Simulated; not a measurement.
C3H10Si2, SMILES [SiH3][C@H]1C[C@@H]1[SiH3].

The structure is a stationary point at ωB97X-D3(BJ)/def2-SVP. The structure was generated by enumeration; whether it is a known compound was not checked.

Two levels are set side by side: PBE/def2-SVPD and CAM-B3LYP/def2-SVPD. Energy differences of separate SCF runs at the same geometry; the states with an electron removed or added have multiplicity 2 and 2. Differences are taken from unrounded values.

| quantity | PBE |
|---|---|
| vertical ionisation energy (eV) | 9.68 |
| vertical singlet–triplet gap (eV) | 6.77 |

These are the PBE values. What does CAM-B3LYP give? (Estimate from the structure and the level; the computed values follow.)


```csv
quantity,CAM-B3LYP,PBE minus CAM-B3LYP
vertical ionisation energy (eV),10.21,-0.53
vertical singlet–triplet gap (eV),7.71,-0.94
```
